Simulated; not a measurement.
Reactions of `[CH3][Al]([F])[F]`.

Calculated with an electronic-structure code (gas phase, PBE0-D4/def2-TZVP geometries, no zero-point term in ΔE). CCSD(T)/CBS adds triple-zeta CCSD(T) − MP2 to the extrapolated MP2 energy (def2 sets, frozen cores). This one scheme is used for every species. Functionals use def2-TZVPP. B3LYP here is the variant with VWN-RPA as its local correlation; programs differ in this. For Br, Ge, Se outer-core shells are correlated without core-valence functions, which leaves a few kJ/mol of doubt a bond. Scalar relativity is left out up to krypton. Each species was taken in one conformer, which may not be the lowest.

```csv
reaction,CCSD(T)/CBS(def2) (kJ/mol)
`[CH3][Al]([F])[F]` + `N[SiH3]` → `[CH3][Al]([F])[NH][SiH3]` + H–F,79
`[CH3][Al]([F])[F]` + `C[CH](C)[GeH3]` → `[CH3][Al]([F])[GeH3]` + `CC(C)F`,205
`[CH3][Al]([F])[F]` + HBr → `[F][Al]([F])[Br]` + CH₄,-149
`[CH3][Al]([F])[F]` + CH₃NH₂ → `C[NH][Al]([F])[F]` + CH₄,?
`[CH3][Al]([F])[F]` + `O=CCO` → `COCC=O` + `[F][AlH][F]`,?
`[CH3][Al]([F])[F]` + `[CH3][Ge]([OH])([OH])[Cl]` → `C[O][Ge]([CH3])([OH])[Cl]` + `[F][AlH][F]`,?
`[CH3][Al]([F])[F]` + H₂Se → `[F][Al]([F])[SeH]` + CH₄,-114
`[CH3][Al]([F])[F]` + `C#C` → `C#[C][Al]([CH3])[F]` + H–F,124
`[CH3][Al]([F])[F]` + `O[SiH3]` → `[F][Al]([F])[O][SiH3]` + CH₄,-151
`[CH3][Al]([F])[F]` + `[SiH3]S` → `[CH3][Al]([F])[S][SiH3]` + H–F,64
```

(1) Fill in the missing values. (Estimate.)

Largest T1 diagnostic: 0.014, for `O=CCO`.

Answers

(1) Computed: `[CH3][Al]([F])[F]` + CH₃NH₂ → `C[NH][Al]([F])[F]` + CH₄: -86.7 kJ/mol; `[CH3][Al]([F])[F]` + `O=CCO` → `COCC=O` + `[F][AlH][F]`: +106.2 kJ/mol; `[CH3][Al]([F])[F]` + `[CH3][Ge]([OH])([OH])[Cl]` → `C[O][Ge]([CH3])([OH])[Cl]` + `[F][AlH][F]`: +103.8 kJ/mol.

Wall times of runs on species here (2 to 14 atoms): PBE0-D4/def2-TZVPP single point (25 runs), 0.15 to 10 s each on 2 to 4 threads, plus one NVIDIA H100 GPU for one of the runs; PBE0-D4/def2-TZVP vibrational analysis (22 runs), 1.2 s to 12 min each on 2 to 4 threads. They ran on AMD EPYC 7R13 or Arm Neoverse V2 (where recorded). Some hosts and some GPUs were shared with other jobs. The program was a development build.
